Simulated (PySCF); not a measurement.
Species: C₆H₅NOS.
Atom-mapped SMILES: `[O:1]=[S:2]=[N:3][c:4]1[cH:5][cH:6][cH:7][cH:8][cH:9]1` (hydrogens: H10 on C5; H11 on C6; H12 on C7; H13 on C8; H14 on C9)

The calculation used PySCF, TDDFT B3LYP/def2-SVPD, vertical, gas phase, core orbitals frozen in the response. One conformer (not necessarily the lowest) at the GFN2-xTB geometry, without solvent, vibrations or thermal averaging. Torsions of this conformer, `[O:1]=[S:2]=[N:3][c:4]1[cH:5][cH:6][cH:7][cH:8][cH:9]1`: S2–N3–C4–C5 179°.

Each state is given a Gaussian of 0.3 eV full width at half maximum, with ε(max) = 2.175×10⁸ f / Δν̃ (Δν̃ the width in cm⁻¹). The width is an assumption, not a result. The curve ends short of the highest state used, and states not computed would add to its high-energy end.

```
λ (nm)  ε (L mol⁻¹ cm⁻¹)
 219.6              3810
 224.4              4216
 229.3              2437
 234.2               693
 239.0               105
 243.9                 9
 248.8                 0
 253.7                 0
 258.5                 1
 263.4                11
 268.3                54
 273.1               162
 278.0               328
 282.9               526
 287.7              1042
 292.6              3065
 297.5              8567
 302.4             18468
 307.2             29855
 312.1             37572
 317.0             37173
 321.8             29751
 326.7             19471
 331.6             10650
 336.5              4966
 341.3              2060
 346.2               755
 351.1               261
 355.9                93
 360.8                35
 365.7                14
 370.6                 6
 375.4                 2
 380.3                 1
 385.2                 0
 390.0                 0
```

(1) Where are the band maxima, and which computed states make them?

(2) On this curve, what absorbance would a 10⁻⁴ mol/L sample give at 308 nm over a 1 cm path?

(3) Coming from long wavelengths, where does ε first pass 100 L mol⁻¹ cm⁻¹?

(4) Does any computed singlet lie in the visible range?

## Answers

(1) 314 nm (3.94 eV), ε about 38000, made up of S3 (95%); 223 nm (5.56 eV), ε about 4300, made up of S5 (80%) and S6 (20%) (ε in L mol⁻¹ cm⁻¹; maxima over ε = 5, shares over 10%). The states used: S1 3.63 eV (f 0.0007); S2 3.89 eV (f 0.024); S3 3.95 eV (f 0.406); S4 4.36 eV (f 0.0047); S5 5.53 eV (f 0.040); S6 5.71 eV (f 0.018); S7 6.11 eV (f 0.0000); S8 6.25 eV (f 0.017).

(2) 308 nm is 4.025 eV, where ε is about 32000 L mol⁻¹ cm⁻¹, so A = ε c l ≈ 3.2 (Beer–Lambert, with the gas-phase spectrum and the assumed width).

(3) At about 355 nm (3.49 eV), 0.14 eV below S1.

(4) No computed singlet lies in the visible range (380 to 750 nm); the lowest, at 342 nm, stands 0.37 eV above its violet end (3.26 eV); a Tamm–Dancoff triplet lies at 551 nm, without intensity as long as spin–orbit coupling is left out.

Time: 46 s wall. Hardware: one thread of an x86-64 server (shared host).
